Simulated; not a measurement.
Two members of one family (Series GaMe2X), computed with an electronic-structure code in the gas phase. Binding counts from free atoms in the multiplicity of their measured ground term, without zero-point energy. A dash marks a value that wasn't run or was left out as unsound. The structures are stationary points that may keep the symmetry of their start. Remarks come from the PBE and PBE0 runs and from stability tests at other levels; not every state was tested. HOMO above LUMO (over both spins in singlets and doublets, within one spin in higher multiplets; at PBE or PBE0), or a gap under 0.15 eV within one spin, warns that the state may not be the lowest or that an electron is smeared out.

First: GaMe2(AsH2) (singlet, charge 0, PBE-D4/def2-SVP geometry).

Cartesian coordinates in Å:
```
Ga 0.1292 -0.0832 -0.0749
C -1.5262 0.0125 -1.1703
H -1.3430 -0.4324 -2.1714
H -1.8872 1.0508 -1.3031
H -2.3300 -0.5861 -0.6947
C 0.9936 1.5541 0.6463
H 1.8779 1.3382 1.2765
H 0.2599 2.1346 1.2448
H 1.3078 2.2049 -0.1971
As 1.2181 -2.2588 0.2307
H 1.4315 -1.9778 1.7306
H -0.1315 -2.9569 0.4824
```

| level | HOMO (eV) | LUMO (eV) | gap (eV) | vertical IE (eV) | vertical triplet (eV) | binding per atom (eV) |
| --- | --- | --- | --- | --- | --- | --- |
| PBE-D4/def2-SVP | -5.61 | -1.69 | 3.92 | – | – | 3.38 |
| PBE-D4/def2-TZVP | -5.69 | -1.77 | 3.93 | 8.47 | 3.88 | 3.37 |
| r2SCAN-D4/def2-TZVP | -5.94 | -1.55 | 4.39 | – | 3.89 | 3.35 |
| PBE0-D4/def2-SVP | -6.66 | -0.94 | 5.71 | – | – | 3.35 |
| PBE0-D4/def2-TZVP | -6.70 | -0.99 | 5.71 | 8.61 | 4.04 | 3.34 |

Second: GaMe2Ph (singlet, charge 0, PBE-D4/def2-SVP geometry).

```xyz
20

Ga    0.558   -1.294   -0.696
C     0.976   -2.866    0.440
H     0.184   -3.035    1.199
H     1.922   -2.683    0.995
H     1.106   -3.793   -0.152
C     0.807   -1.271   -2.664
H     1.281   -0.324   -2.996
H    -0.184   -1.329   -3.164
H     1.419   -2.121   -3.024
C    -0.143    0.333    0.179
C    -0.532    1.463   -0.580
C    -1.034    2.620    0.037
C    -1.151    2.671    1.436
C    -0.771    1.564    2.212
C    -0.274    0.409    1.586
H    -0.438    1.441   -1.679
H    -1.332    3.488   -0.573
H    -1.543    3.578    1.923
H    -0.863    1.604    3.309
H     0.014   -0.454    2.209
```

Estimate how these quantities change from the first to the second (second minus first).


```csv
level,Δ HOMO (eV),Δ LUMO (eV),Δ gap (eV),Δ vertical IE (eV),Δ vertical triplet (eV),Δ binding per atom (eV)
PBE-D4/def2-SVP,-0.53,-0.20,0.33,–,–,1.25
PBE-D4/def2-TZVP,-0.52,-0.22,0.30,0.13,0.06,1.21
r2SCAN-D4/def2-TZVP,-0.45,-0.27,0.18,–,-0.09,1.13
PBE0-D4/def2-SVP,-0.49,-0.18,0.32,–,–,1.21
PBE0-D4/def2-TZVP,-0.48,-0.19,0.28,0.29,-0.11,1.17
```

Remarks: gap within one spin near zero at PBE or PBE0 (+1 doublet), gap within one spin near zero at PBE or PBE0 (triplet).

Time and hardware: 24 timed runs behind this (inputs of 12 to 20 atoms) needed 1.5 to 32 s of wall time each (median 6.3 s), on 2 threads of AMD EPYC 7R13, plus one NVIDIA H100 GPU for 13 of the runs. For example: PBE-D4/def2-SVP single point (2 runs), 1.5 to 3.8 s each on 2 threads, plus one NVIDIA H100 GPU for one of the runs; r2SCAN-D4/def2-TZVP single point (4 runs), 4.7 to 12 s each on 2 threads, plus one NVIDIA H100 GPU for 2 of the runs; PBE-D4/def2-TZVP single point (7 runs), 2.6 to 10 s each on 2 threads, plus one NVIDIA H100 GPU for 4 of the runs; PBE-D4/def2-SVP relaxation (2 runs), 7.5 to 32 s each on 2 threads, plus one NVIDIA H100 GPU for one of the runs. This isn't a like-for-like benchmark. The hosts and some GPUs were shared, and the program was a development build.
